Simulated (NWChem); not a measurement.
Molecule: C₂H₄ClCu; SMILES of its parts C=C.[Cu][Cl]

```xyz
8

Cu     0.0000     0.0000    -0.0602
Cl     0.0000     0.0000     2.0389
C      0.0000     0.6852    -1.9881
C      0.0000    -0.6852    -1.9881
H     -0.9311     1.2538    -2.0876
H      0.9311     1.2538    -2.0876
H      0.9311    -1.2538    -2.0876
H     -0.9311    -1.2538    -2.0876
```
Atoms are numbered in this order, from 1.

Results from NWChem. All runs use the structure optimised with PBE0/def2-SVP. GIAO values for the isolated, static molecule; σ is the absolute isotropic shielding, δ = σ(reference) − σ with the isolated reference molecule computed at the same levels (13C: tetramethylsilane, 1H: tetramethylsilane).

| level | σ Cu1 (ppm) | σ Cl2 (ppm) | δ C3 (ppm) | δ H5 (ppm) |
|---|---|---|---|---|
| KT2/pcSseg-1 | 803.8 | 876.7 | 94.2 | 5.13 |
| LDA (Slater exchange, VWN5)/pcSseg-1 | 768.5 | 828.2 | 105.9 | 5.40 |
| PBE0/pcSseg-1 | 981.9 | 967.5 | 105.3 | 5.39 |
